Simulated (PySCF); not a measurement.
Someone meant to run HF/3-21G run with PySCF on Cl$_{4}$Se (SMILES Cl[Se](Cl)(Cl)Cl), singlet, at a GFN2-xTB geometry.

Here is a job for PySCF.
```python
from pyscf import gto, scf

mol = gto.M(
    atom='''
Se   -0.003007    0.004701    0.442483
Cl    1.061722   -1.326566   -0.820968
Cl    1.812304    1.458836    0.396540
Cl   -1.050276    1.308670   -0.863321
Cl   -1.817736   -1.450343    0.402783
''',
    basis='3-21g',
    charge=0,
    spin=0,
    verbose=4,
)

mf = scf.RHF(mol)
mf.kernel
print('E =', mf.e_tot)
```

What the program printed (banner, timings and long lists left out):

```
PySCF version 2.14.0

[INPUT] verbose = 4
[INPUT] num. atoms = 5
[INPUT] num. electrons = 102
[INPUT] charge = 0
[INPUT] spin (= nelec alpha-beta = 2S) = 0
[INPUT] symmetry False subgroup None
[INPUT] Mole.unit = angstrom
[INPUT] Symbol           X                Y                Z      unit          X                Y                Z       unit  Magmom
[INPUT]  1 Se    -0.003007000000   0.004701000000   0.442483000000 AA   -0.005682406457   0.008883602512   0.836171684776 Bohr   0.0
[INPUT]  2 Cl     1.061722000000  -1.326566000000  -0.820968000000 AA    2.006363800425  -2.506846426160  -1.551404677032 Bohr   0.0
[INPUT]  3 Cl     1.812304000000   1.458836000000   0.396540000000 AA    3.424758214454   2.756800500656   0.749351997435 Bohr   0.0
[INPUT]  4 Cl    -1.050276000000   1.308670000000  -0.863321000000 AA   -1.984733995204   2.473027887435  -1.631440247586 Bohr   0.0
[INPUT]  5 Cl    -1.817736000000  -1.450343000000   0.402783000000 AA   -3.435023206762  -2.740751056680   0.761149557631 Bohr   0.0

nuclear repulsion = 824.779331769026
number of shells = 38
number of NR pGTOs = 162
number of NR cGTOs = 74
basis = 3-21g
ecp = {}
E = 0
```

### Question
Find the mistake and give the fix.

### Answer
mf.kernel was named but not called. No SCF is run; the script ends without an error and prints an energy of 0. Mend: mf.kernel().
```diff
 mf = scf.RHF(mol)
-mf.kernel
-print('E =', mf.e_tot)
+mf.kernel()
```
The mended run converges to -4217.53148 Eh.
